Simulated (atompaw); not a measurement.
**Logarithmic derivatives: thorium (Th), PAW (atompaw)**

atompaw 4.2.0.5 input, output lines left out:

```
Th 90
GGA-PBESOL scalarrelativistic loggrid 2001 logderivrange -5 5 251
7 7 6 5 0 0
7 0 1.75
7 1 0.25
6 2 2
5 3 0
0 0 0
c
c
c
c
c
v
v
c
c
c
c
v
v
c
c
c
v
c
v
3
3.00 2.20 2.70 1.60
n
n
y
0.2
n
y
0.9
n
bloechl sinc
bessel
```

The phase is arctan(r·u′/u) with u = r·R(r), unwrapped; energies in Ry, scanned from -5 to 5 Ry. A pole is an energy at which the radial function vanishes at the test radius. The pseudo phase is shifted by a multiple of π to meet the all-electron one at the reference energy, and phase errors are pseudo minus all-electron; the curves can meet again beyond the range given. Levels narrower than the energy grid can be missing from the lists of poles.

```
channel  radius (bohr)  reference energy (Ry)  poles, all-electron  poles, pseudo  unbroken range about the reference energy with phases within 0.05 rad  phase error 1 Ry above the reference energy (rad)
      s           3.02                  -0.34          -3.33, 2.61    -3.33, 2.47                                                              below 3.8                                             -0.005
      p           3.02                  -0.10          -1.46, 4.38    -1.46, 4.23                                                        the whole range                                             -0.002
      d           3.02                  -0.25                 0.84     0.77, 0.97                                                              below 0.8                                             -0.013
      f           3.02                  -0.31          -0.16, 3.94    -0.16, 4.26                                                              below 4.9                                             +0.000
```

Phases in the s channel:

```
E (Ry)  all-electron  pseudo
 -5.00         1.394   1.393
 -4.52         1.375   1.375
 -4.04         1.340   1.339
 -3.56         1.050   1.049
 -3.08        -1.706  -1.706
 -2.60        -1.772  -1.772
 -2.12        -1.817  -1.818
 -1.64        -1.873  -1.874
 -1.16        -1.962  -1.963
 -0.68        -2.142  -2.142
 -0.20        -2.652  -2.652
  0.28        -3.788  -3.792
  0.76        -4.334  -4.339
  1.24        -4.524  -4.530
  1.72        -4.617  -4.625
  2.20        -4.675  -4.685
  2.68        -4.718  -4.732
  3.16        -4.754  -4.777
  3.64        -4.788  -4.827
  4.12        -4.826  -4.902
  4.60        -4.874  -5.068
```

Timing: the atompaw run behind this needed 14 s (wall time) on one thread (processor not recorded).
